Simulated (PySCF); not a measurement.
Identify the unknown among the candidates.

All candidates are C7H12BN.

| technique | computed result |
| --- | --- |
| NMR, other nuclei | isotropic shieldings of nuclei other than C and H, by class: 121 (1 B), 23 (1 N) ppm [GIAO CAM-B3LYP/pcSseg-1] |
| Triplet | lowest triplet excitation (Tamm–Dancoff): 4.35 eV [TDA PBE0/def2-SVPD] |
| 1H NMR | chemical shifts (computed TMS as zero) by class: 2.54 (1 H), 2.21 (3 H), 1.71 (3 H), 0.85 (3 H), 0.60 (1 H), 0.29 (1 H) ppm [GIAO CAM-B3LYP/pcSseg-1] |
| UV, strongest line | among the 10 lowest singlet transitions: S8 at 6.11 eV (203 nm, f = 0.034) [TDDFT PBE0/def2-SVPD] |
| Valence photoelectron | vertical ionisation energy: 7.94 eV [ΔSCF PBE0/def2-SVPD] |
| UV, first state | lowest singlet excitation: 4.45 eV (278 nm, f = 0.002) [TDDFT PBE0/def2-SVPD] |
| Polarisability | 114.0 au [PBE0/def2-SVPD] |
| 13C NMR | chemical shifts (computed TMS as zero) by class: 117.7 (1 C), 97.0 (1 C), 96.9 (1 C), 17.3 (1 C), 14.5 (1 C), 4.5 (1 C), 0.6 (1 C) ppm [GIAO CAM-B3LYP/pcSseg-1] |
| Rotational structure | rotational constants A, B, C: 1.670, 0.861, 0.594 GHz [PBE0-D3(BJ)/def2-SVP] |

The electronic properties come from PySCF, for the isolated species, density fitting. Levels stand in brackets. Geometry: PBE0-D3(BJ)/def2-SVP, one conformer, isolated molecule. NMR classes are plain means over equivalent atoms (diastereotopic ones count apart unless rotation or inversion swaps them), as if these changed places fast.

Problem. Which candidate is it?
A. `CC#C[B@@H-](CC)[N+]#CC`
B. `CC1CCB(C#N)CC1`
C. `C[C@@H]1CCCCB1C#N`

Solution. A. It is `CC#C[B@@H-](CC)[N+]#CC`. Numbering: `[CH3:1][C:2]#[C:3][B@@H-:4]([CH2:5][CH3:6])[N+:7]#[C:8][CH3:9]`. 7 carbons fall into 7 classes; from least to most shielded: triply bonded carbon [C8] (117.7 ppm), alkyne carbon [C2] (97.0 ppm), alkyne carbon [C3] (96.9 ppm), sp3 carbon bound to boron [C5] (17.3 ppm), methyl carbon [C6] (14.5 ppm), propargylic carbon [C1] (4.5 ppm), methyl carbon [C9] (0.6 ppm). Hydrogen classes from least to most shielded: 1 H on a four-coordinate boron, B4 (2.54 ppm), 3 H on a methyl carbon, C9 (2.21 ppm), 3 H on a propargylic carbon, C1 (1.71 ppm), 3 H on a methyl carbon, C6 (0.85 ppm, a mean of values up to 0.7 ppm apart in this geometry), 1 H on an sp3 carbon bound to boron, C5 (0.60 ppm), 1 H on an sp3 carbon bound to boron, C5 (0.29 ppm). The other shieldings belong to: 121 ppm, four-coordinate boron [B4]; 23 ppm, nitrogen bonded to B and C [N7]. S1 is mainly HOMO→LUMO (weight 0.98); the largest Löwdin shares of the orbital it empties are 0.33 on an alkyne carbon, 0.30 on an alkyne carbon, 0.09 on the four-coordinate boron and 0.06 on the sp3 carbon bound to boron, of the orbital it fills 0.33 on the nitrogen bonded to B and C, 0.32 on the triply bonded carbon, 0.14 on a methyl carbon and 0.07 on a methyl hydrogen. The optimised geometry has point group C1 and is an asymmetric top.

The others, at the same levels:
- `CC1CCB(C#N)CC1` fails: it has 5 carbon classes against 7; its computed 13C shifts are 131.0 (1 C), 34.8 (1 C), 33.1 (2 C), 30.5 (2 C), 24.6 (1 C) ppm, 1H shifts are 1.93 (2 H), 1.67 (2 H), 1.13 (1 H), 1.05 (3 H), 0.92 (2 H), 0.84 (2 H) ppm and lowest singlet excitation is 4.70 eV (264 nm, f = 0.000) (against 4.45 eV).
- `C[C@@H]1CCCCB1C#N` fails: its computed 13C shifts are 130.8 (1 C), 38.4 (1 C), 34.3 (1 C), 29.3 (1 C), 29.2 (1 C), 24.8 (1 C), 18.1 (1 C) ppm, 1H shifts are 1.85 (1 H), 1.81 (1 H), 1.79 (1 H), 1.79 (1 H), 1.36 (1 H), 1.33 (3 H), 1.25 (1 H), 1.13 (1 H), 0.74 (1 H), 0.38 (1 H) ppm and vertical ionisation energy is 10.01 eV (against 7.94 eV).

Each candidate is one conformer, not necessarily the lowest. Dipoles, sizes and rotational constants follow the conformer. The torsions of the flexible species, by atom-mapped SMILES:
- `[CH3:1][C:2]#[C:3][B@@H-:4]([CH2:5][CH3:6])[N+:7]#[C:8][CH3:9]`: C3–B4–C5–C6 180°

The conformers of `CC1CCB(C#N)CC1` and `C[C@@H]1CCCCB1C#N` aren't listed.

Wall time of the runs with 21 atoms in the input: CAM-B3LYP/pcSseg-1 NMR shielding (3 runs), 37 to 41 s each; PBE0-D3(BJ)/def2-SVP geometry optimisation, 78 s; TDDFT PBE0/def2-SVPD (3 runs), 3.2 to 6.4 min each. They ran on one thread of Intel Xeon 6975P-C or Intel Xeon Platinum 8581C. Each time covers all that its run computed. The hosts were shared, so the times are rough.
